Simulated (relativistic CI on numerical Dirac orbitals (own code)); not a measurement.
Radial parameters of Cm90+

These numbers are calculated, not measured: Dirac-Coulomb-Breit CI, separate exchange-only KLI orbitals for each configuration, QED by a radiative potential, unscaled Slater integrals (own radial code, finite nucleus).

Slater integrals F^k, G^k are unscaled and averaged over j, outside the closed core 1s2; ζ comes from projecting the Hamiltonian with its Breit term on Σ l·s of the shell.

- 2s2.2p2: F^2(2p,2p) = 1.9101e+06, ζ(2p) = 2.6916e+07 cm⁻¹; <r>(2p) = 0.04784, <r^2>(2p) = 0.002834 (bohr units).
- 2s.2p3: F^2(2p,2p) = 1.9094e+06, G^1(2s,2p) = 2.1337e+06, ζ(2p) = 2.6894e+07 cm⁻¹; <r>(2s) = 0.05143, <r^2>(2s) = 0.003197, <r>(2p) = 0.04786, <r^2>(2p) = 0.002837 (bohr units).
- 2p4: F^2(2p,2p) = 1.9078e+06, ζ(2p) = 2.6872e+07 cm⁻¹; <r>(2p) = 0.0479, <r^2>(2p) = 0.002842 (bohr units).

Averages of the first 10 configurations, taken without configuration mixing, which lowers the lowest level and can move excited configurations by several eV; other configurations of the list can lie among them:

```
Configuration  Parity  States  Average energy above the lowest level (eV)
      2s2.2p2    even      15                                      6629.9
       2s.2p3     odd      40                                     10446.3
          2p4    even      15                                     14352.3
    2s2.2p.3s     odd      12                                     23156.0
    2s2.2p.3p    even      36                                     24290.8
       2p3.3s     odd      40                                     30796.9
    2s2.2p.3d     odd      60                                     25090.6
       2p3.3p    even     120                                     31911.0
       2p3.3d     odd     200                                     32712.4
    2s.2p2.3s    even      60                                     26931.4
```

Cost: the calculation behind this took 1.5 s of wall time on one thread (processor not recorded).
